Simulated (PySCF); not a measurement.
## Spinor energies of At(40+) (astatine, charge +40)

Start: [Kr] 4d9; 4d3/2 filled at m_j = -3/2, -1/2, +1/2, +3/2; 4d5/2 filled at m_j = -3/2, -1/2, +1/2, +3/2, +5/2. Calculated with PySCF 2.14 in an even-tempered Gaussian basis (16 s from 4.8 bohr⁻², ratio 2.8; 14 p from 6.2 bohr⁻², ratio 2.8; 9 d from 6.2 bohr⁻², ratio 2.8; 3 f from 28 bohr⁻², ratio 3): generalised Hartree-Fock with the X2C-1e Hamiltonian and a Gaussian nucleus; one run each with spin-orbit coupling (SO) switched off, then screened by Boettger's factors.

```tsv
spinor shell	electrons	ε, spin-free (eV)	ε, screened SO (eV)	weight of nominal j (screened SO)	rms radius, screened SO (bohr)
1s1/2	2	-98010.4	-97962.5	1.000	0.0172
2s1/2	2	-19350.6	-19335.3	1.000	0.0695
2p1/2	2	-16743.5	-18635.7	1.000	0.0586
2p3/2	4	-16743.5	-16031.3	1.000	0.0673
3s1/2	2	-6082.8	-6077.8	1.000	0.176
3p1/2	2	-5329.3	-5765.2	1.000	0.168
3p3/2	4	-5329.3	-5160.9	1.000	0.184
3d3/2	4	-4587.9	-4662.8	1.000	0.161
3d5/2	6	-4587.9	-4534.5	1.000	0.165
4s1/2	2	-2597.6	-2596.0	1.000	0.364
4p1/2	2	-2319.5	-2455.8	1.000	0.364
4p3/2	4	-2319.5	-2265.6	1.000	0.396
4d3/2	4	-2026.6	-2048.9	0.997	0.382
4d5/2	5	-2026.6	-2010.6	0.998	0.390
```

```
   quantity     spin-free   screened SO
E (hartree)  -21881.66141  -21930.80151
        M_J           5/2           5/2
       ⟨J²⟩         8.750         8.750
       ⟨L²⟩         6.000         6.159
       ⟨S²⟩         0.750         0.908
```

Each row is a mean over spinors that exchange with the open shell spreads, by up to 17.058 eV (4p3/2).

Breit and QED terms are absent; they matter most for the inner s and p1/2 levels.

Densities and radii are taken from the X2C orbitals without a picture-change correction, which distorts them close to the nucleus.

Without spin-orbit coupling the j labels of p, d and f shells carry no meaning; the spin-free column gives the mean over the occupied spinors of each nl shell.
